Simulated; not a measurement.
The numbers below are computed, except where a source is named.
Q: All-electron atom: Md13+ in [Hg] 5f(5/2: 6, 7/2: 1) 6p(1/2: 1, 3/2: 0) (not the ground configuration). Code: a radial shooting solver on a logarithmic mesh with Libxc functionals. Model: Dirac Kohn-Sham, BLYP, spin-unpolarised, spherical densities, finite nucleus; Fermi nuclear charge, rms radius 5.89 fm (estimated from 0.836 A^(1/3) + 0.57 fm).

Spin-orbit splittings of the eigenvalues, e(l+1/2) - e(l-1/2), with zeta = 2 splitting/(2l+1) and mean radii in bohr:

| shell | occ. | splitting (eV) | zeta (eV) | <r> j=l-1/2 | <r> j=l+1/2 |
|---|---|---|---|---|---|
| 2p | 6 | 6160 | 4106 | 0.03877 | 0.05030 |
| 3p | 6 | ? | ? | 0.1188 | 0.1394 |
| 3d | 10 | 277.1 | 110.8 | 0.1195 | 0.1254 |
| 4p | 6 | 396.9 | 264.6 | 0.2711 | 0.3101 |
| 4d | 10 | 70.10 | 28.04 | 0.3034 | 0.3145 |
| 4f | 14 | 19.62 | 5.607 | 0.2965 | 0.3018 |
| 5p | 6 | 105.8 | 70.52 | 0.5685 | 0.6462 |
| 5d | 10 | 16.21 | 6.485 | 0.6953 | 0.7191 |
| 5f | 7 | 3.159 | 0.9027 | 0.8549 | 0.8680 |
| 6p | 1 | 27.23 | 18.15 | 1.158 | 1.295 |

Estimate the 3p splitting.

A: 1454 eV (zeta = 969.1 eV).

The calculation behind this needed 0.2 s on one thread (processor not recorded).
